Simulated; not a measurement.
The numbers below are computed, except where a source is named.
Po, configuration [Hg] 6p4.

Level of theory: scalar-relativistic Kohn-Sham, SCAN, spin-unpolarised, spherical densities, finite nucleus; meta-GGA in the generalised Kohn-Sham scheme; Fermi nuclear charge, rms radius 5.5628 fm (a radial shooting solver on a logarithmic mesh with Libxc functionals).

Energy parts (eV):
| part | energy |
|---|---|
| total | -603789.34 |
| kinetic | 686825.41 |
| electron-nucleus | -1510623.25 |
| Hartree | 231010.64 |
| exchange-correlation | -11002.14 |

Orbitals (lengths in bohr, moments of r in powers of bohr):
| orbital | occ. | eigenvalue (eV) | <r^2> | <1/r> |
|---|---|---|---|---|
| 1s | 2 | -93319.32 | 0.0003356 | 105.2 |
| 2s | 2 | -16874.42 | 0.005071 | 24.75 |
| 2p | 6 | -14394.13 | 0.004358 | 21.54 |
| 3s | 2 | -4109.517 | 0.03253 | 9.174 |
| 3p | 6 | -3399.719 | 0.03393 | 8.246 |
| 3d | 10 | -2695.172 | 0.02818 | 7.714 |
| 4s | 2 | -962.8948 | 0.1543 | 3.956 |
| 4p | 6 | -729.3651 | 0.1772 | 3.548 |
| 4d | 10 | -464.5063 | 0.1978 | 3.194 |
| 4f | 14 | -174.9265 | 0.2191 | 2.813 |
| 5s | 2 | -174.8683 | 0.7363 | 1.685 |
| 5p | 6 | -108.5581 | 0.9547 | 1.451 |
| 5d | 10 | -33.9445 | 1.591 | 1.119 |
| 6s | 2 | -17.3324 | 4.833 | 0.6231 |
| 6p | 4 | -5.8079 | 9.049 | 0.4535 |

The highest occupied level is 6p at -5.808 eV. The electron density at the nucleus is 3.486e+06 e/bohr^3 (large components only). For comparison, the ionisation energy in NIST's Atomic Spectra Database is 8.418 eV (measured). In exact Kohn-Sham theory the highest level is minus the ionisation energy, but local and semilocal functionals leave it too shallow, through self-interaction and a potential that decays too fast; potentials with the right tail come closer. The density falls to 0.001 e/bohr^3 at r = 4.72 bohr.

Beside tabulated values, note that spin-unpolarised runs miss the spin-polarisation part of the exchange energy of open shells, and scalar-relativistic runs lack spin-orbit coupling.

Timing: the run behind this took 0.17 s of wall time on one thread (processor not recorded).
